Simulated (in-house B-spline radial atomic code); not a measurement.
Spin-orbit splittings of orbital energies (j = l + 1/2 less j = l - 1/2) and ratios of mean radii (lower j over upper j) along the 72-electron series, configuration [Xe] 4f14 5d4. Computed with a B-spline radial code for spherical atoms: Dirac-Hartree-Fock, average of the configuration, finite nuclei.

For ions that NIST doesn't list, the configuration is carried over from the isoelectronic series.

```json
{"ion": "Sg34+", "Z": "106", "splitting of 5d (eV)": "28.725", "radius ratio of 5d": "0.97217", "splitting of 4d (eV)": "94.898", "radius ratio of 4d": "0.96315", "splitting of 4p (eV)": "548.82", "radius ratio of 4p": "0.86536"}
{"ion": "Bh35+", "Z": "107", "splitting of 5d (eV)": "30.547", "radius ratio of 5d": "0.97174", "splitting of 4d (eV)": "99.757", "radius ratio of 4d": "0.96253", "splitting of 4p (eV)": "581.36", "radius ratio of 4p": "0.8622"}
{"ion": "Hs36+", "Z": "108", "splitting of 5d (eV)": "32.45", "radius ratio of 5d": "0.97131", "splitting of 4d (eV)": "104.81", "radius ratio of 4d": "0.9619", "splitting of 4p (eV)": "615.7", "radius ratio of 4p": "0.85894"}
{"ion": "Mt37+", "Z": "109", "splitting of 5d (eV)": "34.435", "radius ratio of 5d": "0.97086", "splitting of 4d (eV)": "110.05", "radius ratio of 4d": "0.96127", "splitting of 4p (eV)": "651.9", "radius ratio of 4p": "0.85561"}
{"ion": "Ds38+", "Z": "110", "splitting of 5d (eV)": "36.504", "radius ratio of 5d": "0.97041", "splitting of 4d (eV)": "115.49", "radius ratio of 4d": "0.96062", "splitting of 4p (eV)": "690.13", "radius ratio of 4p": "0.85218"}
{"ion": "Rg39+", "Z": "111", "splitting of 5d (eV)": "38.661", "radius ratio of 5d": "0.96995", "splitting of 4d (eV)": "121.14", "radius ratio of 4d": "0.95997", "splitting of 4p (eV)": "730.51", "radius ratio of 4p": "0.84864"}
{"ion": "Cn40+", "Z": "112", "splitting of 5d (eV)": "40.907", "radius ratio of 5d": "0.96948", "splitting of 4d (eV)": "126.99", "radius ratio of 4d": "0.95931", "splitting of 4p (eV)": "773.13", "radius ratio of 4p": "0.84502"}
{"ion": "Fl42+", "Z": "114", "splitting of 5d (eV)": "45.678", "radius ratio of 5d": "0.96852", "splitting of 4d (eV)": "139.36", "radius ratio of 4d": "0.95796", "splitting of 4p (eV)": "865.71", "radius ratio of 4p": "0.83744"}
{"ion": "Mc43+", "Z": "115", "splitting of 5d (eV)": "48.207", "radius ratio of 5d": "0.96803", "splitting of 4d (eV)": "145.88", "radius ratio of 4d": "0.95727", "splitting of 4p (eV)": "915.99", "radius ratio of 4p": "0.83348"}
{"ion": "Lv44+", "Z": "116", "splitting of 5d (eV)": "50.836", "radius ratio of 5d": "0.96753", "splitting of 4d (eV)": "152.63", "radius ratio of 4d": "0.95657", "splitting of 4p (eV)": "969.11", "radius ratio of 4p": "0.82941"}
{"ion": "Ts45+", "Z": "117", "splitting of 5d (eV)": "53.566", "radius ratio of 5d": "0.96702", "splitting of 4d (eV)": "159.61", "radius ratio of 4d": "0.95587", "splitting of 4p (eV)": "1025.32", "radius ratio of 4p": "0.82521"}
{"ion": "Og46+", "Z": "118", "splitting of 5d (eV)": "56.4", "radius ratio of 5d": "0.9665", "splitting of 4d (eV)": "166.84", "radius ratio of 4d": "0.95515", "splitting of 4p (eV)": "1084.78", "radius ratio of 4p": "0.82089"}
```

(1) With what power of Z does the column «splitting of 5d (eV)» change over this range?

## Answers

(1) A fit of the logarithm of its size against log Z from Z = 106 to 118 has slope 6.29. An unscreened hydrogenic electron would give 4 at low Z; screening makes the apparent power larger near the neutral end, and relativity raises it again at high Z.

Run times: 12 timed runs behind this needed 0.93 to 1.3 s of wall time each (median 1.1 s), on one thread (processor not recorded).
